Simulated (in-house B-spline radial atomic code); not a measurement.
Settings and results of a run for Cf95+. Level of theory: Dirac-Kohn-Sham BP86, spherical fractional occupations, Fermi nucleus of rms radius 5.84348 fm; calculated with a radial B-spline atomic code at the basis-set limit.

Command:
```bash
python run_scf.py task.json out
```
Settings (nuclear radius in fm, mass in u):
```
Z                98
configuration    [He] 2s1
hamiltonian      dirac
method           b88,p86
spin_polarised   False
nucleus          fermi
rms_radius       5.84348
atomic_mass      251.07959
speed_of_light   137.035999084
```

Output (hartree, bohr):
```
 radial grid: 49 intervals, B-splines of order 8, outer radius 0.418 bohr

 iter        energy (Eh)    residual
    1      -12614.583231    1.10e+01
    2      -12618.787818    1.17e-01
    3      -12618.788057    5.82e-02
    4      -12618.788115    2.88e-02
    5      -12618.788134    2.62e-04
    6      -12618.788134    2.43e-07

 total energy                    -12618.78813
 kinetic                           17952.3951
 electron-nucleus                 -30698.7477
 Hartree                             220.6509
 exchange-correlation                -93.0864

 first-order corrections (not in the total)
   Gaunt                            17.0022
   retardation                      -0.2321
   frequency dependence              0.0315
   self-energy                      36.8248
   Uehling                         -10.7148
   Wichmann-Kroll                    0.6072
   recoil                            0.0276

 orbital      occ     eigenvalue          <r>       <r^2>       <1/r>       r_max    small
 1s1/2      2.000     -5507.0358    0.0123479 0.000216004     138.229    0.007195  1.49e-01
 2s1/2      1.000     -1408.3728    0.0492363  0.00293633     37.0083      0.0429  3.79e-02

 Slater integrals (Eh)
   F0(1s1/2,1s1/2)              78.182856
   F0(1s1/2,2s1/2)              27.509461
   G0(1s1/2,2s1/2)               3.926461
   F0(2s1/2,2s1/2)              18.532462
```

Time taken, with all properties: 0.43 s on 1 thread of Arm Neoverse V1 (shared host).

For the Dirac Hamiltonian the kinetic term is c α·p + (β - 1)c².
